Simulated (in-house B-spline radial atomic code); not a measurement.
The outermost shell (largest non-relativistic mean radius) with and without relativity; Dirac values are averaged over j. Computed with a B-spline radial code for spherical atoms: non-relativistic Hartree-Fock and Dirac-Hartree-Fock, averages of the configuration (point nuclei without relativity, finite nuclei with it).

For ions that NIST doesn't list, the configuration is carried over from the isoelectronic series.

```csv
ion,configuration,outermost shell,radius non-relativistic (bohr),radius Dirac (bohr),radius change (%),level non-relativistic (eV),level Dirac (eV),spin-orbit splitting (eV)
C4+,1s2,1s,0.26676,0.2666,-0.058596,-392.304,-392.47,-
V4+,[Ar] 3d1,3d,1.0714,1.0748,0.32568,-65.537,-65.236,0.083699
Se4+,[Ar] 3d10 4s2,4s,1.6448,1.621,-1.448,-64.852,-65.824,-
Nb4+,[Kr] 4d1,4d,1.6013,1.6147,0.84057,-50.367,-49.782,0.22621
In4+,[Kr] 4d9,4d,1.0983,1.105,0.60944,-75.210,-74.306,1.0025
Xe4+,[Kr] 4d10 5s2 5p2,?,?,?,?,?,?,?
Au4+,[Xe] 4f14 5d7,5d,1.3608,1.3762,1.1288,-63.734,-62.093,1.9912
Po4+,[Xe] 4f14 5d10 6s2,6s,2.1288,1.9188,-9.8615,-50.824,-57.016,-
Ra4+,[Xe] 4f14 5d10 6s2 6p4,6p,2.0124,1.9393,-3.6367,-53.784,-55.429,7.0418
U4+,[Rn] 5f2,6p,1.8063,1.7257,-4.4631,-61.837,-64.694,10.684
Cm4+,[Rn] 5f6,6p,1.6942,1.5968,-5.7486,-66.177,-70.741,14.204
Rf4+,[Rn] 5f14,?,?,?,?,?,?,?
Fl4+,[Rn] 5f14 6d9 7s1,?,?,?,?,?,?,?
Ts4+,[Rn] 5f14 6d10 7s2 7p1,7p,2.5326,2.3336,-7.8598,-41.475,-44.878,12.135
```

Problem. Fill in the row of Xe4+.

Solution. outermost shell: 5p; radius non-relativistic (bohr): 1.9823; radius Dirac (bohr): 1.9583; radius change (%): -1.2102; level non-relativistic (eV): -52.527; level Dirac (eV): -52.969; spin-orbit splitting (eV): 1.8288.

Problem. Fill in the row of Rf4+.

Solution. outermost shell: 6p; radius non-relativistic (bohr): 1.5333; radius Dirac (bohr): 1.4089; radius change (%): -8.1095; level non-relativistic (eV): -73.123; level Dirac (eV): -81.419; spin-orbit splitting (eV): 23.395.

Problem. Fill in the row of Fl4+.

Solution. outermost shell: 7s; radius non-relativistic (bohr): 2.5; radius Dirac (bohr): 1.9739; radius change (%): -21.045; level non-relativistic (eV): -43.087; level Dirac (eV): -57.021.

Timing: 28 timed runs behind this took 0.01 to 2.3 s of wall time each (median 0.21 s), on one thread (processor not recorded).
